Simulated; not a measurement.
# Abstraction of Cl: CH7ClSi2 + SbH2 → SiH2(CH3)(SiH2) + SbH2Cl

Species: CH7ClSi2 `C[SiH2][SiH2]Cl`, singlet; SbH2 `[SbH2]`, doublet; SiH2(CH3)(SiH2), doublet; SbH2Cl `[Cl][SbH2]`, singlet. A radical takes Cl: the energy is the difference in strength between the Si–Cl bond broken and the Sb–Cl bond made.

Shapes, held fixed at every level: PBE0-D4/def2-TZVP. Flexible molecules stand in one conformer, not always the lowest. Programs: an electronic-structure code. Electronic energies: no zero-point or thermal term.

```csv
level,kind,ΔE (kJ/mol),less CCSD(T)/def2-TZVPP,core time (sum over the molecules)
PBE-D4/def2-TZVPP,GGA,+106.9,-21.7,21 s
B3LYP-D4/def2-TZVPP,global hybrid,+116.5,-12.1,32 s
wB97M-V/def2-TZVPP,range-separated hybrid,+133.1,+4.5,89 s
wB97X-V/def2-TZVPP,range-separated hybrid,+126.4,-2.2,66 s
MP2/def2-TZVPP,perturbation theory,+132.7,+4.1,–
CCSD/def2-TZVPP,coupled cluster or CI,+130.9,+2.3,–
CCSD(T)/def2-TZVPP,coupled cluster or CI,+128.6,0.0,11 min
```

The highest level, CCSD(T)/def2-TZVPP, gives ΔE = +128.6 kJ/mol; the levels span +106.9 to +133.1. The column of differences is taken from that level and isn't an error. No measured value is set beside it here. Open shells run unrestricted unless RO is named. For atoms past krypton def2 sets carry core potentials with scalar relativity. Correlated rows may include outer-core shells of Sb, which these sets cover unevenly. Core time is wall time times threads, on shared x86 and Arm servers, and rough.

Time and hardware: 23 timed runs behind this (inputs of 3 to 11 atoms) needed 0.55 s to 1.7 min of wall time each (median 3.6 s), on 2 to 4 threads of AMD EPYC 7R13 or Arm Neoverse V1 (where recorded). For example: PBE-D4/def2-TZVPP single point (4 runs), 0.55 to 3.1 s each; CCSD(T)/def2-TZVPP single point (4 runs), 1.8 s to 1.7 min each. The times give a sense of scale, and aren't a controlled comparison. Some hosts were shared with other jobs. The program was a development build.
